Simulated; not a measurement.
Results of a calculation; reference values are marked as such.
Isoelectronic series with 44 electrons, all held in the configuration [Kr] 4d7 5s1, which need not be the ground one along the series. Level of theory: scalar-relativistic Kohn-Sham, SCAN, spin-polarised, spherical densities, finite nucleus; open shells are filled with parallel spins first (spin-orbit coupling, left out, can overturn this in heavy ions); meta-GGA in the generalised Kohn-Sham scheme; Fermi nuclear charge, rms radius of each element as measured or else 0.836 A^(1/3) + 0.57 fm (a radial shooting solver on a logarithmic mesh with Libxc functionals). Total energies (hartree) and mean radii <r> (bohr):

| ion | E (hartree) | 4d down | 5s up | 4d up | 4p down |
|---|---|---|---|---|---|
| Ru | -4531.73919 | 1.727 | 3.224 | 1.688 | 1.127 |
| Ag3+ | -5314.20995 | 1.213 | 2.245 | 1.215 | 0.9786 |
| Sn6+ | -6167.34227 | 0.9879 | 1.794 | 0.9899 | 0.8598 |
| I9+ | -7091.89631 | 0.8448 | 1.514 | 0.8460 | 0.7662 |
| Er24+ | -12830.1928 | 0.5073 | 0.8791 | 0.5075 | 0.4963 |
| Hg36+ | -18866.6875 | 0.3878 | 0.6589 | 0.3878 | 0.3861 |
| Bi39+ | -20596.5704 | 0.3662 | 0.6192 | 0.3663 | 0.3655 |

Estimate the row of Rn42+.

Answer. E (hartree) -22420.8377; 4d down 0.3470; 5s up 0.5835; 4d up 0.3470; 4p down 0.3469.

Time and hardware: 8 timed runs behind this needed 0.28 to 1.8 s of wall time each (median 0.35 s), on one thread (processor not recorded).
